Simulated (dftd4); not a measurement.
H₂B₃Cl₃N₃, charge -1, singlet, at a GFN2-xTB geometry (a state made from the parent by changing its charge); D4 for wb97x (dftd4 4.2.0).

Here is a job for dftd4.
```
$ dftd4 mol.xyz --func wb97x --charge -1 --json dftd4.json --noedisp --grad

# file mol.xyz
11

Cl     3.06833210    -0.78087770    -0.22114493
B      1.39523143    -0.24456683    -0.09728063
N      1.03244511     1.07272525    -0.03479517
B     -0.29520844     1.38750646     0.06020797
Cl    -0.89170251     3.04242700     0.14778879
N     -1.33483110     0.36323038     0.09690349
B     -0.94591461    -0.98281881     0.03187894
Cl    -2.17287253    -2.25764566     0.07322953
N      0.41139037    -1.32269852    -0.06578195
H     -2.30776230     0.62705470     0.16750697
H      0.71031960    -2.28682052    -0.11367042
```

What the program printed (banner, timings and long lists left out):

```
                    ____  _____ _____     ____  _  _
      -------------|  _ \|  ___|_   _|---|  _ \| || |------------
     |             | | | | |_    | | ___ | | | | || |_           |
     |             | |_| |  _|   | ||___|| |_| |__   _|          |
     |             |____/|_|     |_|     |____/   |_|            |
     |             ===================================           |
     |            E. Caldeweyher, S. Ehlert & S. Grimme          |
     |          Mulliken Center for Theoretical Chemistry        |
     |                    University of Bonn                     |
      -----------------------------------------------------------

Rational (Becke-Johnson) damping: wb97x-D4-ATM
---------------------
  s6         1.0000
  s8         0.5093
  s9         1.0000
  a1         0.0662
  a2         5.4487
 alp        16.0000
--------------------

Dispersion energy:      -3.5892579701755E-02 Eh

Gradient norm:           3.5712048379678E-03 Eh/a0
--------------------------------------------------
     #    Z           dE/dx      dE/dy      dE/dz
--------------------------------------------------
     1   17 Cl    1.833E-03 -4.443E-04 -1.314E-04
     2    5 B     2.222E-04  1.963E-04 -8.512E-06
     3    7 N     5.629E-04  5.848E-04 -1.897E-05
     4    5 B     1.878E-04  2.296E-04 -5.304E-06
     5   17 Cl   -5.106E-04  1.818E-03  8.688E-05
     6    7 N    -5.946E-04  1.671E-04  4.332E-05
     7    5 B    -3.788E-04 -3.936E-04  1.277E-05
     8   17 Cl   -1.297E-03 -1.348E-03  4.371E-05
     9    7 N     1.885E-04 -5.890E-04 -2.964E-05
    10    1 H    -3.077E-04  8.336E-05  2.232E-05
    11    1 H     9.446E-05 -3.049E-04 -1.514E-05
--------------------------------------------------

Virial:
--------------------------------------------------
      component           x          y          z
--------------------------------------------------
          x       2.219E-02  4.756E-04 -1.417E-03
          y       4.756E-04  2.229E-02  6.305E-04
          z      -1.417E-03  6.305E-04  1.102E-04
--------------------------------------------------

[Info] Dispersion results written to 'dftd4.txt'
[Info] JSON dump of results written to 'dftd4.json'
```
